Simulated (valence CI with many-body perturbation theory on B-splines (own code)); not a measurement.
**Forbidden lines of Th68+**

Calculated by valence CI with perturbative core correlation (CI+MBPT): four valence electrons over a frozen Dirac-Fock core [Ar], radial functions for each j: 9 s, 9 p, 10 d, 8 f, 5 g, 3 h, 1 i, with the one-electron correlation potential Σ1 (screened to all orders), the two-electron term Σ2, the three-electron term Σ3, Breit, model QED; selected single and double excitations, second order for the rest (own B-spline code, finite nucleus).

The last digits are not significant, and no measured levels were compared; by estimate large intervals hold to a few tenths of a per cent, small ones and those within an open d or f shell to about a per cent. The list stops below the first excitations out of the core. Only levels of the ground parity were solved; by the run's estimate the other parity begins above the list, which can be wrong where configurations are misplaced.

Lines 1 to 5 of 5 in falling wavelength, among levels below 2537500 cm⁻¹, chosen from the decays that carry over 1 % of a level's rate. Wavelengths and rates use the calculated energies. Electric multipoles are in the length gauge, E1 and E2 with the static RPA response of the core. Weak lines are less certain than strong ones. Lines between different terms over intervals too small for the method are left out, as are lines whose strength nearly cancels. Branching is blank where the lifetime is uncertain.

Levels are named by their leading jj configuration (3d3/2^4 stands for four electrons in 3d with j = 3/2), which in mixed levels can hold well under half, so a name can repeat and another be missing.

```csv
λ vac (Å),Upper,Lower,Type,A (s⁻¹),Branch %
3291,(3d3/2^3 3d5/2) J=3,(3d3/2^3 3d5/2) J=2,M1,2.48e+02,
1209,(3d3/2^3 3d5/2) J=3,(3d3/2^3 3d5/2) J=4,M1,3.76e+03,
607.4,(3d3/2^3 3d5/2) J=2,(3d3/2^3 3d5/2) J=1,M1,4.48e+04,64.4
72.06,(3d3/2^3 3d5/2) J=1,(3d3/2^4) J=0,M1,6.07e+07,100.0
64.42,(3d3/2^3 3d5/2) J=2,(3d3/2^4) J=0,E2,2.47e+04,35.6
```

Time and hardware: the calculation behind this took 59 s of wall time on one thread of Arm Neoverse V1. The host was shared with other jobs.
